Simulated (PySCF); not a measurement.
BCl₂FH₂O, neutral, multiplicity 1. Atoms are numbered in the order given.

```xyz
7

B      0.1806     0.1976    -0.1149
F      0.9683     0.9699    -0.8984
Cl     1.0413    -0.7927     1.1079
Cl    -1.1839    -0.6301    -1.0066
O     -0.6666     1.3643     0.7533
H     -1.5718     1.3303     0.3990
H     -0.2875     2.2250     0.5127
```

Geometry optimised at PBE0-D3(BJ)/def2-SVP.

Computed with KT2/pcSseg-1 run with PySCF.

GIAO shieldings, no solvent; atoms listed in one row are averaged. δ = σ(ref) − σ: ¹¹B against BF3 (σ = 89.8 ppm); ¹⁹F against CFCl3 (σ = 127.1 ppm); ³⁵Cl against HCl (σ = 945.4 ppm); ¹⁷O against H2O (σ = 330.4 ppm); ¹H against TMS (σ = 31.47 ppm), references at their B3LYP-D3(BJ)/def2-TZVP geometries, non-relativistic (without spin–orbit terms, shifts of atoms bonded to Cl or Br come out too high).

**Question.** Estimate the chemical shifts. (Estimate from the structure and the level; the computed values follow.)

**Answer.** 
```csv
nucleus,atoms,count,δ (ppm)
¹¹B,B1,1,0.1
¹⁹F,F2,1,-130.6
³⁵Cl,Cl4,1,122.4
³⁵Cl,Cl3,1,103.6
¹⁷O,O5,1,118.6
¹H,H6,1,4.32
¹H,H7,1,3.95
```
